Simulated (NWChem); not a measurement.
```csv
,SMILES,formula,geometry optimised at
A,C=C=C[SiH2]Cl,C3H5ClSi,B3LYP/6-31G* (spherical d)
B,[AsH2][AlH][OH],AlAsH4O,PBE0/def2-SVP
C,[BeH][CH3],CH4Be,PBE-D3(BJ)/def2-SVP
D,[SH][Zn][CH3],CH4SZn,PBE0/def2-SVP
```

Task: Rank by dipole moment, lowest first, as NWChem gives it at PBE0/aug-pcseg-1. Flexible species stand in one conformer each, which need not be the lowest.

Result: C (0.59 D), B (1.37 D), D (1.88 D), A (2.16 D)
